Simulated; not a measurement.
Species: the neon ion Ne4+. Configuration: [He] 2p2 3p2 (not the ground configuration).

Method: scalar-relativistic Kohn-Sham, AM05, spin-polarised, spherical densities, finite nucleus; open shells are filled with parallel spins first; Fermi nuclear charge, rms radius 3.0055 fm; computed with a radial shooting solver on a logarithmic mesh with Libxc functionals.

Energy parts (Ry):
total: -225.79720
kinetic: 225.88214
electron-nucleus: -493.03654
Hartree: 57.64358
exchange-correlation: -16.28638

Orbitals (lengths in bohr, moments of r in powers of bohr):
| orbital | occ. | eigenvalue (Ry) | <r> |
|---|---|---|---|
| 1s up | 1 | -72.93109 | 0.1580 |
| 1s down | 1 | -72.64329 | 0.1571 |
| 2p up | 2 | -10.34311 | 0.6494 |
| 3p up | 2 | -3.44914 | 1.881 |

The highest occupied level is 3p up at -46.928 eV. The spin density at the nucleus is -2.143 e/bohr^3 (1s -2.143). The density falls to 0.001 e/bohr^3 at r = 3.32 bohr. Spin moment in Bohr magnetons: 4. The electron density at the nucleus is 612.1 e/bohr^3 (large components only).

Timing: the calculation behind this needed 0.09 s (wall time) on one thread (processor not recorded).
